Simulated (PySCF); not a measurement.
PySCF input:

```python
from pyscf import gto, scf, dft

mol = gto.M(
    atom='''
    Br   -0.00000000   -0.00000000   -1.72518901
    H     0.00000000    0.00000000    0.00000000
    Br    0.00000000    0.00000000    1.72518901
    ''',
    basis='def2-tzvpd',
    charge=-1,
    spin=2,
    symmetry='D2h',
    verbose=4,
)

mf = dft.UKS(mol, xc='m062x').density_fit(auxbasis='def2-universal-jkfit')
mf.grids.level = 4
mf.conv_tol = 1e-9
mf.max_cycle = 100
mf.max_memory = 1500
mf.kernel()
if not mf.converged:
    mf = mf.newton()
    mf.kernel(mf.make_rdm1())
mf.analyze()
```

Task: What final total energy does it print?

Result: -5148.89090 Eh (M06-2X/def2-TZVPD).

This state (charge -1, triplet) is run at the relaxed geometry of the species with charge -1 and multiplicity 1, and is a spin state other than that species' own.
